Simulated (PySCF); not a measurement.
**H5AlGeSi (charge 0, multiplicity 1)**

Calculation: PySCF with PBE0-D3(BJ)/def2-TZVP. In this run the bonds changed from the drawn structure [AlH2][Ge][SiH3].

* **HOMO**: -6.21 eV
* **dipole moment**: 1.03 D
* **LUMO**: -3.53 eV
* **HOMO–LUMO gap**: 2.68 eV
* **total energy**: -2611.4004 Ha
* **cost**: roughly 40 core-seconds

```xyz
8

Al     1.4724     0.1438     0.1288
Ge     0.0292     2.0876     0.9045
Si    -1.2074     0.0448     0.3463
H      2.0738    -0.8197     1.2426
H      1.8331     0.0489    -1.4173
H     -2.1026     0.1591    -0.8348
H     -1.8897    -0.6116     1.4921
H     -0.2088    -1.0530    -0.1086
```
